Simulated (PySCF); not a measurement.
Broadened absorption spectrum of C4H6O2Si

C4H6O2Si.
SMILES with atom numbers: `[O:1]=[C:2]=[C:3]([CH:4]=[O:5])[CH2:6][SiH3:7]` (hydrogens: H8 on C4; H9, H10 on C6; H11, H12, H13 on Si7)

Cartesian coordinates in Å at the GFN2-xTB level; atoms count from 1:
```
atom  x, y, z in Å
O1    -0.006    3.149   -0.597
C2    -0.275    2.043   -0.380
C3    -0.577    0.796   -0.134
C4    -1.602    0.096   -0.892
O5    -1.891   -1.061   -0.710
C6     0.136    0.015    0.944
Si7    1.339   -1.269    0.191
H8    -2.115    0.708   -1.653
H9     0.663    0.698    1.610
H10   -0.626   -0.499    1.530
H11    0.656   -2.138   -0.756
H12    2.400   -0.515   -0.487
H13    1.893   -2.023    1.316
```

Level of theory: PySCF 2.14.0, density-fitted response routines, TDDFT wB97X-D/def2-SVPD, vertical, gas phase, core orbitals frozen in the response.

Broadening: Gaussians 0.25 eV wide at half height, area fixed by f = 4.319×10⁻⁹ ∫ε dν̃. The cross-section is σ = 3.8235×10⁻²¹ ε cm², given in Mb (10⁻¹⁸ cm²). The width is an assumption, not a result. The curve ends short of the highest state used, and states not computed would add to its high-energy end.

```
E (eV)  σ (Mb)
  3.26    0.00
  3.33    0.01
  3.40    0.05
  3.47    0.17
  3.54    0.38
  3.61    0.55
  3.69    0.49
  3.76    0.28
  3.83    0.10
  3.90    0.02
  3.97    0.00
  4.04    0.00
  4.11    0.00
  4.18    0.00
  4.26    0.02
  4.33    0.06
  4.40    0.13
  4.47    0.20
  4.54    0.20
  4.61    0.13
  4.68    0.05
  4.75    0.02
  4.83    0.03
  4.90    0.24
  4.97    1.37
  5.04    4.95
  5.11   11.59
  5.18   17.60
  5.25   17.30
  5.32   11.00
  5.39    4.53
  5.47    0.97
  5.54    0.16
  5.61    0.02
  5.68    0.02
  5.75    0.24
  5.82    1.85
  5.89    9.41
  5.96   30.96
  6.04   70.93
  6.11   91.96
  6.18   77.19
  6.25   41.96
  6.32   14.84
  6.39    3.64
  6.46    1.12
  6.53    0.94
  6.61    0.80
  6.68    0.45
  6.75    0.17
  6.82    0.04
  6.89    0.01
  6.96    0.00
  7.03    0.00
  7.10    0.03
  7.17    0.22
```

Task: Where are the band maxima, and which computed states make them?

Result: 341 nm (3.64 eV), ε about 150, made up of S1 (100%); 275 nm (4.50 eV), ε about 56, made up of S2 (100%); 238 nm (5.21 eV), ε about 4800, made up of S3 (100%); 203 nm (6.12 eV), ε about 24000, made up of S4 (100%); 190 nm (6.54 eV), ε about 250, made up of S5 (96%) (hardly more than a shoulder) (ε in L mol⁻¹ cm⁻¹; maxima over ε = 5, shares over 10%). At its high-energy end, 7.17 eV, the curve is still rising (ε about 58, from S6). The states used: S1 3.63 eV (f 0.0014); S2 4.50 eV (f 0.0005); S3 5.21 eV (f 0.045); S4 6.12 eV (f 0.223); S5 6.55 eV (f 0.0022); S6 7.46 eV (f 0.023); S7 7.65 eV (f 0.014); S8 7.77 eV (f 0.031).

Task: Coming from long wavelengths, where does ε first pass 100 L mol⁻¹ cm⁻¹?

Result: At about 350 nm (3.54 eV), 0.09 eV below S1.

Task: On this curve, what absorbance would a 10⁻⁵ mol/L sample give at 280 nm over a 1 cm path?

Result: 280 nm is 4.428 eV, where ε is about 44 L mol⁻¹ cm⁻¹, so A = ε c l ≈ 0.00044 (Beer–Lambert, with the gas-phase spectrum and the assumed width).

Task: What would ε be at 6.12 eV, the highest of these maxima, with half the width (0.125 eV)?

Result: About 48100 L mol⁻¹ cm⁻¹ against 24100, a factor of about 2.00; a lone state at its own centre would give exactly 2.

One conformer stands for the species.

The TDDFT wB97X-D/def2-SVPD run behind this (13 atoms in its input) took 42 s (wall time) on one thread of Arm Neoverse V2, with a peak memory of 0.84 GiB. The host was shared with other jobs, which can slow a run.
